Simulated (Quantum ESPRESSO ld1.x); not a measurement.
Results of a calculation; reference values are marked as such.
Pa, configuration [Rn] 5f2 6d1 7s2. Level of theory: Dirac Kohn-Sham, PBEsol, spin-unpolarised, spherical densities, point nucleus; open shells fill j = l - 1/2 first (ld1.x of Quantum ESPRESSO 7.5).

Unscreened Slater integrals over Kohn-Sham orbitals (eV). Large and small components are both included. Empty in this configuration: 5f7/2, 6d5/2.

| integral | value |
|---|---|
| F0(5f7/2,5f7/2) | 15.165 |
| F2(5f7/2,5f7/2) | 7.2114 |
| F4(5f7/2,5f7/2) | 4.6021 |
| F6(5f7/2,5f7/2) | 3.3411 |
| F0(5f7/2,6d5/2) | 8.9614 |
| F2(5f7/2,6d5/2) | 3.0116 |
| F4(5f7/2,6d5/2) | 1.6500 |
| G1(5f7/2,6d5/2) | 2.2866 |
| G3(5f7/2,6d5/2) | 1.5418 |
| G5(5f7/2,6d5/2) | 1.1162 |
| F0(5f7/2,5f5/2) | 15.457 |
| F2(5f7/2,5f5/2) | 7.3730 |
| F4(5f7/2,5f5/2) | 4.7112 |
| G2(5f7/2,5f5/2) | 7.3658 |
| G4(5f7/2,5f5/2) | 4.7077 |
| G6(5f7/2,5f5/2) | 3.4200 |
| F0(5f7/2,6d3/2) | 9.4334 |
| F2(5f7/2,6d3/2) | 3.3256 |
| G3(5f7/2,6d3/2) | 1.7667 |
| G5(5f7/2,6d3/2) | 1.2773 |
| F0(5f7/2,7s1/2) | 7.3830 |
| G3(5f7/2,7s1/2) | 0.67150 |
| F0(6d5/2,6d5/2) | 7.1783 |
| F2(6d5/2,6d5/2) | 3.6250 |
| F4(6d5/2,6d5/2) | 2.3518 |
| F0(6d5/2,5f5/2) | 9.0282 |
| F2(6d5/2,5f5/2) | 2.9506 |
| F4(6d5/2,5f5/2) | 1.5960 |
| G1(6d5/2,5f5/2) | 2.1197 |
| G3(6d5/2,5f5/2) | 1.4526 |
| G5(6d5/2,5f5/2) | 1.0577 |
| F0(6d5/2,6d3/2) | 7.4046 |
| F2(6d5/2,6d3/2) | 3.7409 |
| G2(6d5/2,6d3/2) | 3.7322 |
| G4(6d5/2,6d3/2) | 2.4258 |
| F0(6d5/2,7s1/2) | 6.3908 |
| G2(6d5/2,7s1/2) | 2.6716 |
| F0(5f5/2,5f5/2) | 15.763 |
| F2(5f5/2,5f5/2) | 7.5482 |
| F4(5f5/2,5f5/2) | 4.8307 |
| F0(5f5/2,6d3/2) | 9.5102 |
| F2(5f5/2,6d3/2) | 3.2679 |
| G1(5f5/2,6d3/2) | 2.4615 |
| G3(5f5/2,6d3/2) | 1.6750 |
| F0(5f5/2,7s1/2) | 7.4203 |
| G3(5f5/2,7s1/2) | 0.61409 |
| F0(6d3/2,6d3/2) | 7.6539 |
| F2(6d3/2,6d3/2) | 3.8867 |
| F0(6d3/2,7s1/2) | 6.5321 |
| G2(6d3/2,7s1/2) | 2.5451 |
| F0(7s1/2,7s1/2) | 5.9342 |

The run behind this took 0.97 s on one thread (processor not recorded).
